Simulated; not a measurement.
The curium ion Cm4+, configuration [Rn] 5f4 6d2 (not the ground configuration).

Method: Dirac Kohn-Sham, Wu-Cohen GGA, spin-unpolarised, spherical densities, finite nucleus; open shells fill j = l - 1/2 first; Fermi nuclear charge, rms radius 5.8153 fm; computed with a radial shooting solver on a logarithmic mesh with Libxc functionals.

Energy parts (eV):
part                       energy
total                  -852637.95
kinetic                1068150.24
electron-nucleus      -2217809.91
Hartree                 311015.58
exchange-correlation    -13993.86

Orbitals (lengths in bohr, moments of r in powers of bohr; <r^-3> diverges for s and p1/2):
orbital,occ.,eigenvalue (eV),<1/r>,<r^4>,<r^-3>
1s1/2,2,-128403.9,132.4,1.561e-07,-
2s1/2,2,-24423.15,33.81,0.00002070,-
2p1/2,2,-23620.23,33.83,0.00001164,-
2p3/2,4,-18881.19,23.94,0.00002369,41300
3s1/2,2,-6292.349,12.24,0.0007347,-
3p1/2,2,-5918.835,12.17,0.0006164,-
3p3/2,4,-4814.824,9.546,0.001033,10440
3d3/2,4,-4219.514,9.450,0.0006462,1865
3d5/2,6,-4001.066,8.946,0.0007470,1398
4s1/2,2,-1684.735,5.256,0.01458,-
4p1/2,2,-1512.742,5.151,0.01465,-
4p3/2,4,-1218.592,4.251,0.02327,2821
4d3/2,4,-944.1858,4.076,0.02379,477.7
4d5/2,6,-890.8794,3.898,0.02695,347.9
4f5/2,6,-529.6838,3.648,0.02661,88.27
4f7/2,8,-515.2836,3.582,0.02825,82.13
5s1/2,2,-424.4705,2.369,0.2464,-
5p1/2,2,-355.0741,2.260,0.2882,-
5p3/2,4,-281.2229,1.924,0.4579,706.9
5d3/2,4,-178.5812,1.712,0.7142,102.2
5d5/2,6,-167.3776,1.645,0.8152,73.45
5f5/2,4,-55.3710,1.205,3.378,10.81
5f7/2,0,-53.6787,1.180,3.663,9.906
6s1/2,2,-101.2710,1.038,4.966,-
6p1/2,2,-79.2580,0.9408,7.216,-
6p3/2,4,-65.0386,0.8055,12.01,132.7
6d3/2,2,-38.2076,0.6211,33.55,13.60
6d5/2,0,-36.7293,0.5984,38.24,9.713
6f5/2,0,-16.8493,0.3394,343.0,0.8280
6f7/2,0,-16.7192,0.3363,356.0,0.7842
7s1/2,0,-34.0921,0.4652,100.5,-
7p1/2,0,-27.9105,0.4118,161.4,-
7p3/2,0,-24.8805,0.3680,240.8,29.46

The highest occupied level is 6d3/2 at -38.208 eV. The configuration is held as typed, so some empty levels lie below it. Summed over all electrons, <r^2> = 50.46 bohr^2, which gives a Langevin (diamagnetic) susceptibility term of -40 x 10^-6 cm^3/mol. The electron density at the nucleus is 8.664e+06 e/bohr^3. The density falls to 0.001 e/bohr^3 at r = 3.57 bohr.

Run time: the calculation behind this took 0.31 s (wall time) on one thread (processor not recorded).
